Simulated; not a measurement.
Reactions of C₂H₂Te (`C#C[TeH]`).

Calculated with an electronic-structure code (gas phase, PBE0-D4/def2-TZVP geometries, no zero-point term in ΔE). CCSD(T)/CBS is the MP2 limit (def2-TZVPP, def2-QZVPP) plus CCSD(T) − MP2 in def2-TZVPP, frozen cores. This one scheme is used for every species, atoms too. DFT in def2-TZVPP. Open shells (•) are unrestricted, without spin–orbit coupling. Spin–orbit coupling would lower the free atoms: a little for C; strongly for Te. Elements past krypton have def2 core potentials. Bonds to Ge, Te are less sure, by a few kJ/mol each and by 10 to 20 or more in all where they break to atoms, as the def2 sets lack core-valence functions. Scalar relativity is left out up to krypton. One conformer a species, not always the lowest.

| reaction | r2SCAN-D4 (kcal/mol) | MP2/CBS(def2) (kcal/mol) | B97M-V (kcal/mol) | PBE0-D4 (kcal/mol) | CCSD(T)/CBS(def2) (kcal/mol) |
| --- | --- | --- | --- | --- | --- |
| `C#C[TeH]` + PH₃ → `P[TeH]` + `C#C` | -13.8 | -13.9 | -12.0 | -14.2 | -13.6 |
| `C#C[TeH]` + `BC=O` → `O=CB[TeH]` + `C#C` | -25.7 | -26.0 | -25.1 | -26.5 | -26.4 |
| `C#C[TeH]` + `F[SiH3]` → `F[SiH2][TeH]` + `C#C` | -21.6 | -20.8 | -19.4 | -21.8 | -20.7 |
| `C#C[TeH]` + `[F][GeH]([F])[F]` → `C#[C][Ge]([F])([F])[F]` + H₂Te | -8.7 | -7.2 | -8.3 | -8.2 | -8.6 |
| `C#C[TeH]` → 2 C• + 2 H• + Te• | 426.3 | 442.0 | 427.8 | 429.5 | 429.9 |
| `C#C[TeH]` + `CC` → `CC[TeH]` + `C#C` | 3.9 | 2.4 | 5.4 | 3.8 | 2.2 |
| `C#C[TeH]` + `C#CN` → `NC#C[TeH]` + `C#C` | -2.6 | -1.7 | -2.5 | -2.5 | -1.7 |
| `C#C[TeH]` → `C1=C[Te]1` | 1.5 | 1.0 | 3.5 | 0.5 | 3.2 |
| `C#C[TeH]` + `B1N[SiH2]1` → `[TeH]B1N[SiH2]1` + `C#C` | -19.8 | -20.7 | -18.2 | -19.9 | -19.8 |
| `C#C[TeH]` + `C=C=N` → `C#CN=C=C` + H₂Te | 5.4 | 11.0 | 6.1 | 5.4 | 10.6 |

Largest T1 diagnostic: 0.021, for `BC=O`.

Wall-clock times of runs on species here (3 to 9 atoms): PBE0-D4/def2-TZVPP single point (20 runs), 0.25 to 5.5 s each; B97M-V/def2-TZVPP single point (20 runs), 0.85 to 18 s each; CCSD(T)/def2-QZVPP single point (7 runs), 3 s to 4.8 min each; PBE0-D4/def2-TZVP vibrational analysis (20 runs), 1.5 s to 3 min each. They ran on 2 to 4 threads of various AMD EPYC, Arm Neoverse and Intel Xeon processors (where recorded). Some hosts were shared with other jobs. The program was a development build.
